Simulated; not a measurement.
In15+, 34 electrons, occupied as [Ar] 3d10 4s2 4p4 (the NIST ground configuration). All-electron calculation, scalar-relativistic Kohn-Sham, exchange-only LDA, spin-polarised, spherical densities, point nucleus; open shells are filled with parallel spins first (spin-orbit coupling, left out, can overturn this in heavy ions). Program: a radial shooting solver on a logarithmic mesh with Libxc functionals.

X-ray form factor f0, the Fourier transform of the density (f0(0) = 34):

sin(theta)/lambda (1/angstrom)  f0 (electrons)
0.05                                    33.878
0.1                                     33.516
0.15                                    32.932
0.2                                     32.151
0.25                                    31.207
0.3                                     30.136
0.4                                     27.767
0.5                                     25.324
0.6                                     23.004
0.8                                     19.059
1                                       15.966
1.25                                    12.841
1.5                                     10.315
2                                        7.057

The calculation behind this needed 0.16 s (wall time) on one thread (processor not recorded).
